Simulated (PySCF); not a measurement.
Computed with PySCF with PBE-D3(BJ)/def2-TZVP // PBE0-D3(BJ)/def2-SVP. All species are isolated molecules in the gas phase. Excitations are Tamm–Dancoff values on a coarser integration grid. The basis has no diffuse functions, so Rydberg states are missing or too high.

Reference species: [Al(CH3)3(NH3)] (neutral, multiplicity 1).

```
Property                  Result
----------------------  --------
HOMO                    -5.50 eV
S1 excitation (TDA)      4.59 eV
S1 oscillator strength     0.009
dipole moment             4.86 D
```

Changed species: [Al(CH3)3(CH3CN)] (adduct with CH3CN; the reference has adduct with NH3).

### Question
Predict the effect on the HOMO, S1 excitation (TDA), S1 oscillator strength and dipole moment.

### Answer
the HOMO rises by 0.20 eV, to -5.30 eV; the S1 excitation (TDA) falls by 1.01 eV, to 3.58 eV; the S1 oscillator strength is nearly the same; the dipole moment goes up by 2.74 D, to 7.60 D.
